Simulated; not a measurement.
Reaction: BNH2 (SMILES B=N) → BNH (SMILES B=[N], doublet) + H (doublet) (the H-N bond breaks)
Each species at its own B3LYP-D3(BJ)/def2-TZVP minimum.

Quantity: bond dissociation energy (enthalpy at 298 K, B3LYP-D3(BJ) rigid-rotor harmonic-oscillator terms), in kcal/mol. UHF or UKS for unpaired electrons; spin-orbit terms are left out. CBS(X,Y): correlation extrapolated as X^-3, Hartree-Fock from the larger set (Q,5: extrapolated as (X+1)exp(-9√X)). A bracket is a step between two methods taken in the basis named. The functionals are non-relativistic, so their misses hold any scalar relativity. Double hybrids freeze cores in their MP2 part. 'core' is core correlation in cc-pwCVTZ, 'X2C' scalar relativity in cc-pVTZ-DK, both at CCSD(T). For partners of very few electrons the exact lower level stands in for a higher one. The UHF reference of HBN (B=[N], doublet) is spin-contaminated (<S^2> up to 0.03 over the pure value in the sets run).

CCSD(T)/CBS(cc-pVQZ,cc-pV5Z) + [CCSDT(Q) - CCSD(T)]/cc-pVQZ + [CCSDTQ - CCSDT(Q)]/cc-pVDZ + core + X2C gives 131.1 kcal/mol.

**Question.** How far off this value is PBE/def2-TZVPD, in which direction, and which of these levels come nearer: r2SCAN/def2-TZVPD, B3LYP/def2-TZVPD, PBE0/def2-TZVPD, B2PLYP/def2-TZVPD, CCSD(T)/CBS(cc-pVQZ,cc-pV5Z) + core + X2C?

**Answer.** PBE gives 128.0 kcal/mol, 3.1 kcal/mol below it. Differences of the others: r2SCAN/def2-TZVPD -4.5; B3LYP/def2-TZVPD -3.4; PBE0/def2-TZVPD -4.0; B2PLYP/def2-TZVPD -2.4; CCSD(T)/CBS(cc-pVQZ,cc-pV5Z) + core + X2C 0.4 kcal/mol. Nearer than PBE: B2PLYP/def2-TZVPD, CCSD(T)/CBS(cc-pVQZ,cc-pV5Z) + core + X2C.
